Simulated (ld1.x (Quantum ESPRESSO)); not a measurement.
Logarithmic derivatives: Cm (Z = 96), RRKJ

- Element: curium (Cm)
- Generator: ld1.x (Quantum ESPRESSO) 7.5
- Type: norm-conserving RRKJ (Kleinman–Bylander form)
- Functional: PBE
- Relativity: scalar-relativistic
- Frozen core: [Xe] 4f14 5d10
- Valence charge: 18
- Reference configuration: 5f7 6s2 6p6 6d1 7s1 7p0 (charge +1)
- Partial waves: 6s (bound): rc 2.30 bohr; 6d (bound): rc 3.10 bohr; 5f (bound): rc 1.50 bohr; 6p (bound): rc 1.90 bohr
- Local potential: the p channel
- Core correction: none
- rho0: 0.01

Occupied shells without a wave of their own: 7s. They enter only through the test configuration that unscreens the potential.

The phase is arctan(r·u′/u) with u = r·R(r), unwrapped; energies in Ry, scanned from -7 to 5 Ry. A pole is an energy at which the radial function vanishes at the test radius. The pseudo phase is shifted by a multiple of π to meet the all-electron one at the reference energy, and phase errors are pseudo minus all-electron; the curves can meet again beyond the range given. Levels narrower than the energy grid can be missing from the lists of poles.

**Question.** For each channel, where are the poles, and over which energies does the pseudopotential scatter like the atom?

**Answer.**

| channel | radius (bohr) | reference energy (Ry) | poles, all-electron | poles, pseudo | unbroken range about the reference energy with phases within 0.05 rad | phase error 1 Ry above the reference energy (rad) |
| --- | --- | --- | --- | --- | --- | --- |
| s | 3.33 | -4.59 | -4.58, 0.77 | -4.58, 0.56 | below -1.2 | -0.000 |
| p | 3.33 | -2.38 | -2.30, 2.25 | -2.30, 2.11 | below -0.1 | -0.001 |
| d | 3.33 | -0.58 | -0.02, 4.51 | -0.02, 4.30 | below 1.6 | -0.001 |
| f | 3.33 | -0.97 | -0.94, 2.51 | -0.94, 2.62 | below 0.7 | +0.003 |

The potential misses its own reference levels by up to 0.3 eV.

Phases in the f channel:

```
E (Ry)  all-electron  pseudo
 -7.00         1.458   1.458
 -6.48         1.453   1.453
 -5.96         1.448   1.448
 -5.44         1.443   1.443
 -4.92         1.436   1.436
 -4.40         1.428   1.428
 -3.88         1.419   1.419
 -3.36         1.408   1.408
 -2.84         1.394   1.394
 -2.32         1.375   1.375
 -1.80         1.346   1.346
 -1.28         1.284   1.284
 -0.76        -1.798  -1.798
 -0.24        -1.929  -1.927
  0.28        -2.163  -2.156
  0.80        -3.159  -3.101
  1.32        -4.310  -4.281
  1.84        -4.578  -4.562
  2.36        -4.689  -4.675
  2.88        -4.763  -4.746
  3.40        -4.836  -4.809
  3.92        -4.946  -4.888
  4.44        -5.256  -5.040
  4.96        -6.858  -5.624
```

Run time: the run behind this needed 4.3 s on one thread (processor not recorded).
